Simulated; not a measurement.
Reactions of C2H6BN (`CC1BN1`).

Calculated with an electronic-structure code (gas phase, PBE0-D4/def2-TZVP geometries, no zero-point term in ΔE). CBS: MP2 limit from def2 TZ/QZ plus the TZ coupled-cluster correction, frozen cores. This one scheme is used for every species, atoms too. DFT in def2-TZVPP. No spin–orbit coupling; open shells (•) take unrestricted orbitals. Spin–orbit coupling would lower the free atoms: a little for B, C. def2 core potentials past Kr. Bonds to Sn are less sure, by a few kJ/mol each and by 10 to 20 or more in all where they break to atoms, as the def2 sets lack core-valence functions. Each species was taken in one conformer, which may not be the lowest.

| reaction | B2PLYP (eV) | PBE0-D4 (eV) |
| --- | --- | --- |
| `CC1BN1` → `CB1CN1` | -0.46 | -0.47 |
| `CC1BN1` + `C=[CH][SnH2][F]` → `C=[CH][SnH]([CH3])[F]` + `B1CN1` | -0.29 | -0.25 |
| `CC1BN1` → `CN1BC1` | 0.18 | 0.19 |
| `CC1BN1` → `BCN=C` | 0.83 | 1.03 |
| `CC1BN1` + `C[NH][Al]([OH])[SH]` → `CC1NB1S` + `C[NH][AlH][OH]` | 0.47 | 0.45 |
| `CC1BN1` + H–F → `FC1BN1` + CH₄ | 0.04 | 0.08 |
| `CC1BN1` → B• + 2 C• + 6 H• + N• | 39.68 | 40.37 |
| `CC1BN1` → `C=NBC` | -1.02 | -0.85 |
| `CC1BN1` → `BC(C)=N` | 0.47 | 0.65 |
| `CC1BN1` → `B1CN1` + `[CH2]` (triplet) | 4.49 | 4.57 |

Task: Give the CCSD(T)/CBS values in the same order. (An estimate is asked.)

Result: the program gave: -0.43, -0.34, 0.22, 0.88, 0.52, 0.18, 39.78, -0.91, 0.50, 4.59 eV.

Largest T1 diagnostic: 0.015, for `BC(C)=N`.

Wall-clock times of runs on species here (2 to 12 atoms): PBE0-D4/def2-TZVPP single point (16 runs), 0.15 to 3.7 s each; PBE0-D4/def2-TZVP vibrational analysis (15 runs), 1.2 s to 10 min each. They ran on 2 to 4 threads of various AMD EPYC, Arm Neoverse and Intel Xeon processors (where recorded). Some hosts were shared with other jobs. The program was a development build.
